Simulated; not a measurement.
Two members of one family (Series AlEt2X), computed with an electronic-structure code in the gas phase. Binding counts from free atoms in the multiplicity of their measured ground term, without zero-point energy. The structures are stationary points that may keep the symmetry of their start.

First: AlEt2(OiPr) (singlet, charge 0, PBE-D4/def2-SVP geometry).

```xyz
26

Al    0.769    0.185   -0.704
C    -0.087   -0.931   -2.098
C    -1.172   -1.950   -1.725
H     0.750   -1.434   -2.637
H    -0.487   -0.208   -2.850
H    -1.568   -2.494   -2.610
H    -0.793   -2.721   -1.019
H    -2.042   -1.470   -1.230
C     2.496    1.076   -1.041
C     3.048    1.964    0.085
H     2.388    1.662   -1.986
H     3.232    0.280   -1.309
H     4.022    2.430   -0.178
H     2.347    2.787    0.338
H     3.200    1.390    1.023
O     0.112    0.514    0.853
C    -0.978    0.294    1.717
C    -1.063   -1.179    2.129
C    -2.284    0.798    1.097
H    -0.787    0.893    2.641
H    -1.293   -1.817    1.250
H    -1.856   -1.342    2.887
H    -0.098   -1.514    2.560
H    -2.186    1.862    0.803
H    -2.541    0.209    0.192
H    -3.129    0.714    1.811
```

| level | HOMO (eV) | LUMO (eV) | gap (eV) | binding per atom (eV) |
| --- | --- | --- | --- | --- |
| PBE-D4/def2-SVP | -5.54 | -0.69 | 4.85 | 4.15 |
| PBE-D4/def2-TZVP | -5.64 | -0.82 | 4.81 | 4.11 |
| revPBE-D4/def2-TZVP | -5.59 | -0.69 | 4.90 | 4.03 |
| r2SCAN-D4/def2-TZVP | -5.89 | -0.49 | 5.39 | 4.06 |
| PBE0-D4/def2-SVP | -6.85 | 0.10 | 6.95 | 4.10 |

Second: AlEt2(iBu) (singlet, charge 0, PBE-D4/def2-SVP geometry).

```csv
atom,x (Å),y (Å),z (Å)
Al1,-0.1047,0.4936,-0.1794
C2,-0.5629,-0.0328,-2.0391
C3,-1.8796,0.5003,-2.6258
H4,-0.5720,-1.1505,-2.0408
H5,0.2975,0.2194,-2.7021
H6,-2.1052,0.0844,-3.6320
H7,-2.7496,0.2620,-1.9774
H8,-1.8652,1.6050,-2.7347
C9,-1.5099,1.3083,0.9663
C10,-1.9360,2.7315,0.5519
H11,-1.1706,1.3064,2.0265
H12,-2.3998,0.6370,0.9398
H13,-2.7430,3.1415,1.1983
H14,-1.0928,3.4524,0.6056
H15,-2.3184,2.7639,-0.4905
C16,1.7429,0.2222,0.5257
C17,2.0287,-1.2062,1.0453
C18,2.0889,-2.2268,-0.0974
C19,0.9972,-1.6296,2.1007
H20,1.8906,0.9513,1.3547
H21,2.4920,0.4904,-0.2537
H22,3.0280,-1.2124,1.5425
H23,1.1100,-2.3056,-0.6213
H24,2.3477,-3.2406,0.2722
H25,2.8435,-1.9402,-0.8582
H26,-0.0256,-1.6913,1.6578
H27,0.9460,-0.9041,2.9387
H28,1.2222,-2.6295,2.5264
```

**Question.** Estimate the same table for the second.

**Answer.** 
| level | HOMO (eV) | LUMO (eV) | gap (eV) | binding per atom (eV) |
| --- | --- | --- | --- | --- |
| PBE-D4/def2-SVP | -5.55 | -1.31 | 4.24 | 4.10 |
| PBE-D4/def2-TZVP | -5.62 | -1.40 | 4.22 | 4.06 |
| revPBE-D4/def2-TZVP | -5.57 | -1.24 | 4.33 | 3.98 |
| r2SCAN-D4/def2-TZVP | -5.86 | -1.11 | 4.75 | 4.01 |
| PBE0-D4/def2-SVP | -6.82 | -0.53 | 6.29 | 4.06 |

Wall times with 26 to 28 atoms in the input: PBE-D4/def2-TZVP single point (4 runs), 2.3 to 4.4 s each; PBE-D4/def2-SVP single point (2 runs), 2 to 5.5 s each; PBE0-D4/def2-SVP single point (2 runs), 2 to 6 s each; r2SCAN-D4/def2-TZVP single point (3 runs), 3.4 to 6 s each; PBE0-D4/def2-TZVP single point (2 runs), 3.3 to 8.5 s each; revPBE-D4/def2-TZVP single point (2 runs), 2 to 10 s each; PBE-D4/def2-SVP relaxation (2 runs), 39 to 46 s each. They ran on one NVIDIA H100 GPU, with 2 threads of AMD EPYC 7R13. Launch command of the longest: `dft run in.yaml --threads 2 --pin off --events-out ev --progress --plain --max-ram 22528MiB --backend cuda --devices 0, --max-vram 18GiB`. This isn't a like-for-like benchmark. The hosts and some GPUs were shared with other jobs. The program was a development build.
